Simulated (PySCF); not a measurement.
BH4NO2. Atoms are numbered in the order given.

```xyz
8

B      0.0000     0.0000    -0.0051
O      0.0000     1.2188    -0.6547
H      0.0000     1.1643    -1.6150
O      0.0000    -1.2188    -0.6547
H      0.0000    -1.1643    -1.6150
N      0.0000     0.0000     1.4054
H      0.0000    -0.8533     1.9460
H      0.0000     0.8533     1.9460
```
Charge 0, spin multiplicity 1.

Geometry optimised at B3LYP-D3(BJ)/def2-SVP. The values are those of a single conformer.

Computed with PBE/def2-TZVPD (PySCF).

Mulliken values depend strongly on the basis, most of all with diffuse functions as here. ESP charges are fitted to the potential on shells at 1.4 to 2.0 van der Waals radii. Atomic charges (e):

```csv
atom,meta-Löwdin,Mulliken,ESP fit,IAO
B1,0.41,0.38,0.75,(withheld)
O2,-0.53,-0.47,-0.63,-0.57
H3,0.34,0.24,0.37,(withheld)
O4,-0.53,-0.47,-0.63,-0.57
H5,0.34,0.24,0.37,(withheld)
N6,-0.50,-0.23,-1.11,-0.63
H7,0.24,0.17,0.44,(withheld)
H8,0.24,0.17,0.44,(withheld)
```

Question: Fill in the missing entries. (An estimate is asked for; the answer gives what the named calculation found.)

Answer: 
- B1, IAO: 0.49
- H3, IAO: 0.36
- H5, IAO: 0.36
- H7, IAO: 0.28
- H8, IAO: 0.28
